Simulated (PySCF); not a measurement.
**Identify the compound**

The spectra below were simulated for a compound C5H9FO.

$^{1}$H NMR (300 MHz, computed): δ 4.12 (m, 1H), 2.65 (m, 1H), 2.15 (m, 1H), 1.49 (m, 3H), 1.38 (d, 3H).

$^{13}$C{$^{1}$H} NMR (computed): δ 96.2 (CH), 58.3 (CH), 52.9 (CH), 21.9 (CH3), 19.9 (CH3).

[PySCF: σ from GIAO-PBE0/pcSseg-1; structure optimised with GFN2-xTB; no relativistic terms; one conformer; one averaged value for each set of equivalent atoms; no solvent]

Chemical shifts δ = σref − σ; TMS for $^{1}$H (σref 31.72) and $^{13}$C (σref 186.93), all at this level.

Problem. Choose the structure that fits.
A. C/C(=C/CO)CF
B. C[C@@H](F)[C@H]1O[C@@H]1C
C. C/C=C(/CF)OC
D. CC(C)(C)C(=O)F
E. C/C(=C\F)CCO

Solution. B. 

1. The formula gives 1 degree of unsaturation (1 ring in the answer).
2. 5 carbon signals for 5 carbons: no two carbons are equivalent.
3. Carbon types of the structure: 3 × CH, 2 × CH3, which accounts for all hydrogens.
4. δC 96.2: sp3 CH bonded to F; the inductive effect lowers its shielding.
5. δC 58.3, 52.9: epoxide ring carbon; the inductive effect lowers its shielding.
6. δC 21.9, 19.9: methyl carbon; a saturated carbon with 1 carbon neighbour and no heteroatom attached.
7. δH 4.12: hydrogen on an sp3 CH bonded to F; its carbon carries F, hence the downfield position.
8. δH 2.65, 2.15: hydrogen on an epoxide ring carbon; its carbon carries O, hence the downfield position.

The others: C/C(=C\F)CCO would give 4 signals for carbon-bound and other non-exchanging H, not 5; CC(C)(C)C(=O)F would give 3 carbon signals, not 5; C/C=C(/CF)OC would give 4 signals for carbon-bound and other non-exchanging H, not 5; C/C(=C/CO)CF would give 4 signals for carbon-bound and other non-exchanging H, not 5.

Splittings by $^{19}$F in the carbon and heteronuclear signals aren't shown, as no couplings were computed. Shifts are as computed. Against solution values, carbons near 30 ppm lie about +3 ppm off and those near 130 ppm about +5 ppm. Of 1211 compounds with measured shifts, 218 miss one by over three times the rms of a fit or turn the order of signals round; such compounds aren't used in these exercises. Multiplicities follow the n + 1 count of equivalent neighbours, as no J values were calculated; m marks all less simple cases, F and P coupling included.

Run times: 5 timed runs behind this (PBE0/pcSseg-1 NMR shielding; inputs of 16 atoms) needed 29 to 60 s of wall time each (median 39 s), on one thread of Arm Neoverse N1 (where recorded). Some hosts were shared with other jobs, which can slow a run.
